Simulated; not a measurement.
Z-matrix (Å, degrees):
```
C
H 1 1.0788
H 1 1.0790 2 120.13
H 1 1.0790 2 120.06 3 177.60
C 1 3.2574 2 90.48 4 89.89
O 5 1.1598 1 90.03 2 174.17
O 5 1.1598 1 90.78 2 -5.84
```
Charge 0, spin multiplicity 2.

The numbers are results of frozen-core CCSD(T)/cc-pVTZ // B3LYP-D3(BJ)/def2-TZVP, not measurements.

| Item | Value |
|---|---|
| HF energy | -227.28452 Ha |
| MP2 correlation energy | -0.76064 Ha |

Problem. Estimate the CCSD correlation energy, the (T) correction, the total energy and the T1 diagnostic.

Solution. 
```yaml
CCSD correlation energy: -0.77166 Ha
"(T) correction": -0.03336 Ha
CCSD(T) total energy: -228.08954 Ha
T1 diagnostic: 0.016
```
